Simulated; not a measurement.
Computed with an electronic-structure code on PBE0-D4/def2-TZVP structures; ΔE is electronic, products minus reactants. CBS: MP2 limit from def2 TZ/QZ plus the TZ coupled-cluster correction, frozen cores. DFT in def2-TZVPP. B3LYP here is the variant with VWN-RPA as its local correlation; programs differ in this. HSE06 is defined as in plane-wave codes. Each species was taken in one conformer, which may not be the lowest.

Reaction (formal exchange of groups at the Si–C bond): `NC(S)[SiH2]Cl` + `C[SiH2]Cl` → `Cl[SiH2]C[SiH2]Cl` + `NCS`

| level | ΔE (kJ/mol) |
| --- | --- |
| PBE-D4 | -4.4 |
| revPBE-D4 | -3.6 |
| r2SCAN-D4 | -7.1 |
| CAM-B3LYP-D4 | -9.2 |
| ωB97M-V | -8.8 |
| B3LYP | -11.0 |
| HSE06 | -10.4 |
| HF/CBS(def2) | -20.7 |

Question: What does CCSD(T)/CBS give? (An estimate is asked.)

Answer: the program gave: -9.9 kJ/mol. The listed levels differ from it by 5.5, 6.3, 2.8, 0.7, 1.1, -1.1, -0.5, -10.8 kJ/mol.

Largest T1 diagnostic among the species: 0.011.

At CCSD(T), def2-SVP lies +5.4 kJ/mol from the extrapolated value and def2-TZVPP −0.8 kJ/mol. The D4 term adds +3.9 kJ/mol with B3LYP and +2.0 kJ/mol with PBE0; it sums over pairs of atoms, weighted by their polarisabilities, and B3LYP, whose exchange is more repulsive, gets the larger term. From PBE to PBE0 (25 % exact exchange), in def2-TZVPP and without D4, ΔE moves by −3.8 kJ/mol.

CCSD(T)/CBS has its own doubt, a few kJ/mol and more with outer-core shells, so smaller differences from it don't rank the levels.

Wall-clock times of runs on species here (8 to 11 atoms): revPBE-D4/def2-TZVPP single point (4 runs), 1.3 to 6.5 s each on 2 to 4 threads; PBE0-D4/def2-TZVP vibrational analysis (4 runs), 53 s to 3.3 min each on 2 to 4 threads, plus one NVIDIA H100 GPU for one of the runs. They ran on Arm Neoverse V1 or Arm Neoverse V2 (where recorded). Some hosts and some GPUs were shared with other jobs. The program was a development build.
